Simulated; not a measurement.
Exchange energies: the exact (Fock) value of the Kohn-Sham orbitals and density-functional approximations, as 100 (|E| - |E exact|)/|E exact|, negative where the magnitude is too small. Species: As [Ar] 3d10 4s2 4p3; Sb3+ [Kr] 4d10 5s2; Er35+ [Ar] 3d10 4s2 4p3; Ra+ [Rn] 7s1; Gd3+ [Xe] 4f7. Calculated with a radial shooting solver on a logarithmic mesh with Libxc functionals: non-relativistic Kohn-Sham, LDA (Slater exchange, Perdew-Wang correlation), spin-polarised, spherical densities, point nucleus. Every spin shell is full or empty, so the densities are truly spherical. Functionals are evaluated on that one density, not self-consistently.

functional             As      Sb3+     Er35+       Ra+      Gd3+
exact (hartree)  -81.3170  -162.855  -209.984  -401.122  -235.689
LDA                 -5.59     -4.81     -5.02     -3.68     -4.20
PBE                 -0.28     -0.41     -0.46     -0.37     -0.28
PBEsol              -2.46     -2.24     -2.33     -1.77     -1.92
SOGGA               -2.48     -2.25     -2.35     -1.77     -1.93
G96                 +0.45     +0.36     +0.35     +0.43     +0.53
APBE                +0.59     +0.32     +0.28     +0.19     +0.38
TPSS                +0.06     -0.28     -0.35     -0.49     -0.26
r2SCAN              +0.08     -0.10     -0.18     -0.24     -0.07
Tao-Mo              -0.51     -0.80     -0.86     -0.87     -0.73

Time and hardware: 5 timed runs behind this needed 0.23 to 0.47 s of wall time each (median 0.3 s), on one thread (processor not recorded).
